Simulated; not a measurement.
The rutherfordium ion Rf4+, 100 electrons, occupied as [Xe] 4f14 5d10 5f14 6s1 6p6 7p1 (not the ground configuration). All-electron calculation, non-relativistic Kohn-Sham, r2SCAN, spin-unpolarised, spherical densities, point nucleus; meta-GGA in the generalised Kohn-Sham scheme; relativity is left out, which matters for an element this heavy. Program: a radial shooting solver on a logarithmic mesh with Libxc functionals.

Unscreened Slater integrals over Kohn-Sham orbitals (hartree). Empty in this configuration: 6d.

integral,value
"F0(7p,7p)",0.26960
"F2(7p,7p)",0.15230
"F0(7p,6p)",0.32985
"F2(7p,6p)",0.097721
"G0(7p,6p)",0.017003
"G2(7p,6p)",0.024656
"F0(7p,5f)",0.34716
"F2(7p,5f)",0.058507
"G2(7p,5f)",0.014538
"G4(7p,5f)",0.013356
"F0(7p,6s)",0.33345
"G1(7p,6s)",0.026647
"F0(7p,6d)",0.31830
"F2(7p,6d)",0.12094
"G1(7p,6d)",0.046223
"G3(7p,6d)",0.041686
"F0(6p,6p)",0.60248
"F2(6p,6p)",0.33390
"F0(6p,5f)",0.71142
"F2(6p,5f)",0.27386
"G2(6p,5f)",0.12707
"G4(6p,5f)",0.10164
"F0(6p,6s)",0.62780
"G1(6p,6s)",0.43810
"F0(6p,6d)",0.52482
"F2(6p,6d)",0.27420
"G1(6p,6d)",0.32890
"G3(6p,6d)",0.20800
"F0(5f,5f)",1.0420
"F2(5f,5f)",0.52738
"F4(5f,5f)",0.34885
"F6(5f,5f)",0.25801
"F0(5f,6s)",0.76211
"G3(5f,6s)",0.14167
"F0(5f,6d)",0.58447
"F2(5f,6d)",0.18096
"F4(5f,6d)",0.091939
"G1(5f,6d)",0.069179
"G3(5f,6d)",0.060695
"G5(5f,6d)",0.048426
"F0(6s,6s)",0.65780
"F0(6s,6d)",0.53956
"G2(6s,6d)",0.23330
"F0(6d,6d)",0.47442
"F2(6d,6d)",0.25830
"F4(6d,6d)",0.17495

Derived for the open shells (J is the average intra-shell exchange parameter used in DFT+U). 7p: J = F2/5 = 0.03046 hartree.

Cost: the run behind this took 0.2 s of wall time on one thread (processor not recorded).
